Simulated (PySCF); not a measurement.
## Competing steps

Reactants: CH₇NSi ([CH3][SiH2][NH2]) + HF (brackets give SMILES or just the links). Saddle points were found for several chosen steps; others may exist. Gas-phase electronic energies, without zero-point energy, by CCSD(T) at an estimated basis limit (MP2 extrapolated from triple and quadruple zeta, plus CCSD(T) − MP2 in triple zeta); PySCF 2.14 with density fitting (its default auxiliary sets; JK sets also for MP2 and CCSD(T)), def2-TZVPP and QZVPP, frozen cores, on PBE0-D4/def2-TZVP structures. Extrapolation: Hartree–Fock as exp(−7.88 √X), correlation as X^−2.97. No counterpoise correction.

(1) Rank the steps by the energy of their saddle points, lowest first, and give each saddle's height above the lowest. (An estimate is asked for; the value comes from the calculation.)
A. four-centre ligand exchange, to SiNH₄F ([NH2][SiH2][F]) + CH₄ (breaks or loosens C–Si, F–H; forms C–H, F–Si)
B. four-centre ligand exchange, to CH₅FSi ([CH3][SiH2][F]) + NH₃ (breaks or loosens F–H, N–Si; forms F–Si, H–N)

(2) Does the lowest of these saddles lead to the lowest end structure (the products still in contact)? (A judgement: the text doesn't fix the answer.)

The T1 diagnostic stays at or below 0.012.

For scale, one of the runs: CCSD(T)/def2-TZVPP, 247 basis functions, launched by `OMP_NUM_THREADS=4 python run.py`. The run took 28 min on 4 CPU threads of an Intel Xeon (shared host), with 5.3 GiB of host memory at its peak.

## Answers

(1) By the calculation: B (0.00 kcal/mol), A (22.65 kcal/mol). Heights count from the lowest.

The lowest of these saddles lies at 7.79 kcal/mol relative to the separated reactants.

(2) Computed: No: the step over a higher saddle ends lower. Relative to the separated reactants, the ends lie at -24.71 (CH₅FSi ([CH3][SiH2][F]) + NH₃); -38.64 (SiNH₄F ([NH2][SiH2][F]) + CH₄) kcal/mol.
